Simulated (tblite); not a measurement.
Compound: C5H9OS (doublet state).
Z-matrix (Å and degrees, GFN2-xTB geometry), rows numbered from 1:
```
C 
S   1  1.8155
C   2  1.7255  1  103.83
C   3  1.4847  2  121.68  1    -0.12
C   3  1.4323  2  118.49  1   179.97
C   5  1.5126  3  117.09  2    -0.06
O   5  1.2305  3  121.09  2   179.96
H   1  1.0854  2  109.97  3    60.86
H   1  1.0853  2  109.98  3   -61.35
H   1  1.0854  2  106.00  3   179.79
H   4  1.0918  3  111.91  2    60.69
H   4  1.0889  3  107.43  2  -179.98
H   4  1.0919  3  111.91  2   -60.67
H   6  1.0862  5  109.18  3   179.71
H   6  1.0883  5  110.17  3   -60.06
H   6  1.0884  5  110.26  3    59.38
```

All values are computed: GFN2-xTB (tblite) harmonic vibrations without scaling, gas phase. Against measured fundamentals such values can be off by several per cent, at times by over 20. One conformer, not necessarily the lowest. Open shells enter through the occupations alone, without spin polarisation, and single modes of such species can be off by tens of per cent.

Harmonic wavenumbers (cm⁻¹): 51.0, 95.8, 124.1, 134.4, 182.5, 222.0, 262.2, 265.7, 324.6, 425.0, 482.5, 544.9, 676.6, 730.5, 905.9, 920.1, 948.0, 986.7, 987.0, 999.4, 1095.4, 1178.3, 1309.7, 1329.6, 1374.7, 1386.7, 1433.0, 1438.7, 1455.4, 1462.6, 1463.9, 1466.2, 1611.3, 2958.8, 2978.1, 3016.5, 3023.0, 3031.5, 3038.4, 3044.6, 3059.5, 3061.8.

A = 3788, B = 1551, C = 1124 MHz; mass 117.037 u (most abundant isotopes); point group Cs, symmetry number 1; spin multiplicity 2.

Zero-point energy?

Half the sum of the wavenumbers: 27743 cm⁻¹ = 331.88 kJ/mol.

Entropy at 500 K, 1 bar (ideal gas, RRHO, classical rotation)?

Translation 179.00, rotation 124.76, vibration 182.91, spin (R ln 2) 5.76: S = 492.4 J/(mol K).

And Cp and H(500 K) − H(0)?

Cp = 201.18 J/(mol K), of which vibrations give 167.92 (their classical limit is 42 R = 349.2); H(500 K) − H(0) = 62.45 kJ/mol without the zero-point energy, 45.82 from vibrations.

How do the functions run with temperature in this model?

```json
{"T (K)": "50", "S (J/(mol K))": "243.3", "Cp (J/(mol K))": "53.0", "H − H(0) (kJ/mol)": "2.02", "G − H(0) (kJ/mol)": "-10.14", "ln q(vib)": "0.39"}
{"T (K)": "100", "S (J/(mol K))": "288.2", "Cp (J/(mol K))": "78.2", "H − H(0) (kJ/mol)": "5.33", "G − H(0) (kJ/mol)": "-23.49", "ln q(vib)": "1.46"}
{"T (K)": "298.15", "S (J/(mol K))": "404.2", "Cp (J/(mol K))": "142.9", "H − H(0) (kJ/mol)": "27.50", "G − H(0) (kJ/mol)": "-93.02", "ln q(vib)": "6.36"}
{"T (K)": "373.15", "S (J/(mol K))": "438.8", "Cp (J/(mol K))": "166.0", "H − H(0) (kJ/mol)": "39.09", "G − H(0) (kJ/mol)": "-124.65", "ln q(vib)": "8.12"}
{"T (K)": "750", "S (J/(mol K))": "584.4", "Cp (J/(mol K))": "252.3", "H − H(0) (kJ/mol)": "119.58", "G − H(0) (kJ/mol)": "-318.71", "ln q(vib)": "16.26"}
{"T (K)": "1000", "S (J/(mol K))": "662.0", "Cp (J/(mol K))": "286.6", "H − H(0) (kJ/mol)": "187.20", "G − H(0) (kJ/mol)": "-474.76", "ln q(vib)": "21.10"}
```

q(vib) and H(0) count from the zero-point level.

Which modes carry the vibrational entropy at 500 K?

51.0 cm⁻¹: 24.28; 95.8 cm⁻¹: 19.05; 124.1 cm⁻¹: 16.92; 134.4 cm⁻¹: 16.26; 182.5 cm⁻¹: 13.76; 222.0 cm⁻¹: 12.18 J/(mol K); the other 36 give 80.45 together.

Blend soft modes into free rotors: weight 1/[1 + (100 cm⁻¹/ν̃)⁴] for the oscillator and the rest for a rotor with moment μB/(μ + B), μ = h/(8π²ν), B = 10⁻⁴⁴ kg m². What vibrational entropy results?

171.24 J/(mol K) in place of 182.91, which changes −T·S at 500 K by +5.83 kJ/mol.

Hindered rotation and anharmonicity are outside this model. Other conformers, if any are populated, would add a mixing term that is left out.

Cost: the GFN2-xTB harmonic vibrations run behind this (16 atoms in its input) took 0.38 s of wall time on one thread of Arm Neoverse V2, with a peak memory of 0.18 GiB. The host was shared with other jobs.
